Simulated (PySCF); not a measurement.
Electron affinity of Po by level of theory

Po⁻ [Xe] 4f14 5d10 6s2 6p5 (2P) → Po [Xe] 4f14 5d10 6s2 6p4 (3P), as a difference of total energies. Calculation: PySCF 2.14, in x2c-TZVPPall with one added diffuse shell each of s, p, d, f type (12s8p7d4f, 99 functions); scalar relativity by spin-free X2C-1e. Correlated levels: valence: [Xe] 4f14 5d10 frozen; valence and next inner shell: [Kr] 4d10 4f14 frozen. The calculations carry no spin-orbit coupling.

```json
{"method": "UHF", "electron affinity (eV)": "0.932"}
{"method": "LDA", "electron affinity (eV)": "2.238"}
{"method": "PBE", "electron affinity (eV)": "1.969"}
{"method": "PBE0", "electron affinity (eV)": "1.910"}
{"method": "r2SCAN", "electron affinity (eV)": "1.897"}
{"method": "PW91", "electron affinity (eV)": "2.020"}
{"method": "BLYP", "electron affinity (eV)": "1.948"}
{"method": "B97-3", "electron affinity (eV)": "1.893"}
{"method": "MP2 (valence)", "electron affinity (eV)": "1.697"}
{"method": "SCS-MP2 (valence)", "electron affinity (eV)": "1.697"}
{"method": "MP2 (valence and next inner shell)", "electron affinity (eV)": "1.792"}
{"method": "SCS-MP2 (valence and next inner shell)", "electron affinity (eV)": "1.749"}
```

**Question.** How much does correlation contribute at MP2 (valence and next inner shell)?

**Answer.** 1.792 − (0.932) = 0.860 eV, measured against UHF.

Spin-orbit coupling is strong in these open shells (close to jj coupling). The scalar numbers leave it out and a first-order estimate fails, so it can dominate the gap to the real levels.

In the anion the highest occupied orbital energy is positive at LDA, PBE, r2SCAN, PW91, BLYP, a self-interaction effect; the basis confines that electron, and the energy difference can still be sensible.
